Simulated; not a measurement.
Reaction (ligand exchange at the Si–C bond): `C=C(F)[SiH2]S` + `[OH][GeH3]` → `S[SiH2][O][GeH3]` + `C=CF`

Gas-phase electronic energies from the program, PBE0-D4/def2-TZVP geometries. CBS: MP2 limit from def2 TZ/QZ plus the TZ coupled-cluster correction, frozen cores. DFT in def2-TZVPP. HSE06 is defined as in plane-wave codes. For Ge outer-core shells are correlated without core-valence functions, which leaves a few kJ/mol of doubt a bond. Scalar relativity is left out up to krypton. One conformer a species, not always the lowest.

Question: Is it downhill or uphill in electronic energy at CCSD(T)/CBS, and by how much? (Best estimate.)

Answer: The calculation gave: Downhill: ΔE = -29.5 kcal/mol.

Question: What do these levels give: LDA (SPW92), PBE-D4, revPBE-D4, r2SCANh-D4, HSE06-D4, CAM-B3LYP-D4, B2PLYP, HF/def2-SVP, MP2/def2-SVP, CCSD/def2-SVP, CCSD(T)/def2-SVP, CCSD/def2-TZVPP? (An estimate is asked.)

Answer: the program gave: LDA (SPW92) -26.6, PBE-D4 -26.0, revPBE-D4 -25.5, r2SCANh-D4 -29.2, HSE06-D4 -27.6, CAM-B3LYP-D4 -30.3, B2PLYP -29.7, HF/def2-SVP -32.4, MP2/def2-SVP -29.7, CCSD/def2-SVP -29.7, CCSD(T)/def2-SVP -29.2, CCSD/def2-TZVPP -30.3 kcal/mol.

Largest T1 diagnostic among the species: 0.012.

Leaving LDA and LC-ωPBE aside and taking each functional with its dispersion term where it has one, the values, not all of them listed here, spread over 6.3 kcal/mol, from BHLYP-D4 to revPBE-D4. LDA lies −0.9 kcal/mol from PBE without D4. From PBE to PBE0 (25 % exact exchange), in def2-TZVPP and without D4, ΔE moves by −1.7 kcal/mol.

Wall times of runs on species here (6 to 10 atoms): revPBE-D4/def2-TZVPP single point (4 runs), 0.35 to 1.1 s each; BHLYP-D4/def2-TZVPP single point (4 runs), 0.45 to 2 s each; B3LYP-D4/def2-TZVPP single point (4 runs), 0.55 to 3 s each; PBE0-D4/def2-TZVP vibrational analysis (4 runs), 11 to 80 s each. They ran on 2 to 4 threads of AMD EPYC 9R45 or Intel Xeon 6975P-C (where recorded). Some hosts were shared, and the program was a development build.
